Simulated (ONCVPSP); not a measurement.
# Pseudopotential generation for Po: ONCV, PBE, fully relativistic.

Po (Z = 84), optimised norm-conserving Vanderbilt (ONCV), made with ONCVPSP 4.0.1 (PBE, fully relativistic). Core [Xe] 4f14, reference 5d10 6s1.5 6p4.5. Waves: 6s: rc 1.80 bohr, ncon 4, nbas 7, qcut 3.1 1/bohr, 1 projector; 6p: rc 2.10 bohr, ncon 4, nbas 8, qcut 4.1 1/bohr, 2 projectors, debl 3.2 Ha; 5d: rc 1.50 bohr, ncon 4, nbas 9, qcut 10.8 1/bohr, 1 projector. Local part: polynomial inside 1.15 bohr (lpopt 4, dvloc0 -1 Ha). Core correction: polynomial model core, fcfact 0.5.

Open shells are filled in proportion to 2j + 1.

All-electron outer shells of the reference configuration (PBE, scalar-relativistic, ld1.x):

| shell | level (eV) | outermost node (bohr) | outermost maximum (bohr) |
| --- | --- | --- | --- |
| 5s | -172.77 | 0.43 | 0.76 |
| 5p | -107.05 | 0.47 | 0.83 |
| 5d | -34.03 | 0.50 | 0.99 |
| 6s | -17.41 | 0.96 | 1.79 |
| 6p | -5.95 | 1.11 | 2.30 |

What the tests gave:

```json
{
  "Cutoffs needed": "31 Ha and 37 Ha (the cutoffs (Ha) at which the residual kinetic energy of the hardest occupied pseudo-wave falls to 1 and 0.1 mHa per electron)",
  "Ghost test": "ghosts flagged at negative energy: s at -177.6 eV; GHOST(+) flagged for p3/2 at 11.0 eV, p1/2 at 42.2 eV; a true bound ghost makes a file unfit for plane-wave use",
  "Configuration tests": "1 of 4 tests not solved or not reliable",
  "rms error of d²Exc/dni dnj": "5.73 mHa without and 2.37 mHa with the model core"
}
```

Generation and tests took about 5 s on one core of a shared server CPU.
